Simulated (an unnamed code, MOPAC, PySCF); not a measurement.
Dimer: HF (SMILES F) (first 2 atoms) with H4OSi (SMILES O[SiH3]); geometry from B3LYP-D3(BJ)/def2-TZVP, rigid monomers moved along the line of their centres of mass till H2···O3 is 1.94 Å.
(charge 0, multiplicity 1):
```xyz
8

F      1.0115    -1.0279     0.1895
H      0.8410    -0.8343     1.0964
O      0.4132    -0.3811     2.9313
Si    -0.7899     0.6419     3.4788
H      0.9660    -0.8383     3.5710
H     -1.7608    -0.1062     4.3081
H     -1.4264     1.1661     2.2591
H     -0.2038     1.7341     4.2872
```

Counterpoise-corrected where a basis set is named; no monomer relaxation. Rows marked so take none.

Cores are frozen in the correlated methods. CBS(a, b) extrapolates the correlation energy as X⁻³ and adds the Hartree–Fock energy of set b. Rows in 6-31G*, STO-3G carry no dispersion term and start afresh at each structure (6-31G* with six Cartesian d functions). The state reached by PM6 isn't checked.

The values were computed with the unnamed code; MOPAC for PM6 (differences of heats of formation); PySCF for 6-31G* rows, STO-3G rows. Each number belongs to the level named beside it.

| level | interaction energy (kcal/mol) |
|---|---|
| PM6 | -3.45 |
| HF/STO-3G (no counterpoise) | -7.22 |
| HF/6-31G* (no counterpoise) | -8.52 |
| HF/aug-cc-pV(T+d)Z | -6.92 |
| wB97X-V/def2-TZVPPD | -7.77 |
| wB97M-V/def2-TZVPPD | -7.67 |
| SCS-MP2/aug-cc-pV(D+d)Z | ? |
| SCS-MP2/aug-cc-pV(T+d)Z | -6.98 |
| MP2/CBS(aug-cc-pV(D+d)Z, aug-cc-pV(T+d)Z) + ΔCCSD(T)/aug-cc-pV(D+d)Z | ? |

Question: What belongs in the gaps?

Answer: 
- SCS-MP2/aug-cc-pV(D+d)Z, interaction energy (kcal/mol): -6.59
- MP2/CBS(aug-cc-pV(D+d)Z, aug-cc-pV(T+d)Z) + ΔCCSD(T)/aug-cc-pV(D+d)Z, interaction energy (kcal/mol): -7.51
